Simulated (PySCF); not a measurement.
## Substituent effects on chemical shifts

Parent skeleton `[NH2:1][SiH2:2][SiH2:3][CH:4]([F:5])[F:6]`; one hydrogen on atom 4 is replaced by X. Hydrogens on one atom are averaged.

Computed data (PySCF 2.14.0 with density-fitted response routines): geometry: GFN2-xTB, PBE0/pcSseg-1 with gauge-including orbitals. Single conformer, equivalent nuclei averaged, no solvent model, relativity neglected.

Scale: ¹⁵N vs NH3; TMS for ²⁹Si, ¹³C, ¹H; ¹⁹F against CFCl3 (reference shieldings calculated alike).

Parent (X = H): N1 -1.9, Si2 -51.6, Si3 -78.9, C4 129.1, F5/F6 -138.6, H(Si2) 5.32, H(Si3) 3.93 ppm. Effects are Δδ = δ(X) − δ(H), positive for deshielding.

(1) Order these by the shift of F5/F6, most shielded first.
A. X = CH2NH2
B. X = cPr
C. X = CH=NMe
D. X = CN
E. X = cBu
F. X = CH2F

(2) Order these by the shift of Si2, most shielded first.
A. X = CH2F
B. X = CH=NMe
C. X = ethynyl
D. X = cBu

(3) Order these by the shift of Si3, most shielded first.
A. X = CH=NMe
B. X = CH2NH2
C. X = CH2F
D. X = iPr
E. X = ethynyl
F. X = cPr

## Answers

(1) A (+3.1 ppm), E (+6.2 ppm), C (+12.0 ppm), D (+15.4 ppm), F (+18.9 ppm), B (+38.6 ppm).

(2) D (-5.1 ppm), C (+0.0 ppm), A (+2.6 ppm), B (+6.2 ppm).

(3) F (-2.0 ppm), B (+1.4 ppm), C (+4.2 ppm), D (+5.9 ppm), A (+7.9 ppm), E (+19.4 ppm).

Unscaled 19F shifts against computed CFCl3 carry errors that often reach 10 to 50 ppm. Experimental scales use liquid or dissolved standards, which lie at an offset from isolated NH3 (liquid NH3: subtract about 20 ppm).

Run times: 9 timed runs behind this (PBE0/pcSseg-1 NMR shielding; inputs of 13 to 23 atoms) took 24 to 90 s of wall time each (median 42 s), on one thread of various Arm Neoverse processors. The hosts were shared with other jobs.
